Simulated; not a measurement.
Coulomb parameter of the 4f shell of the thulium ion Tm+ in the model configuration [Xe] 4f11.5 5d1.5 6s1, as a second difference U = [E(n + 0.5) + E(n - 0.5) - 2 E(n)] / (0.5)^2 with all orbitals relaxed. "Bare": the charge of the atom changes with n. "Screened": the 5d shell takes up the change at fixed total charge, which measures U(4f,4f) + U(5d,5d) - 2 U(4f,5d). Calculated with a radial shooting solver on a logarithmic mesh with Libxc functionals: scalar-relativistic Kohn-Sham, r2SCAN, spin-unpolarised, spherical densities, finite nucleus; meta-GGA in the generalised Kohn-Sham scheme; Fermi nuclear charge, rms radius 5.2256 fm. Estimate both.

Answer. U(bare) = 16.745 eV, U(screened by 5d) = 5.801 eV, against the Slater integral F0(4f,4f) = 34.498 eV with frozen orbitals.

Cost: 5 timed runs behind this took 0.14 to 0.16 s of wall time each (median 0.16 s), on one thread (processor not recorded).
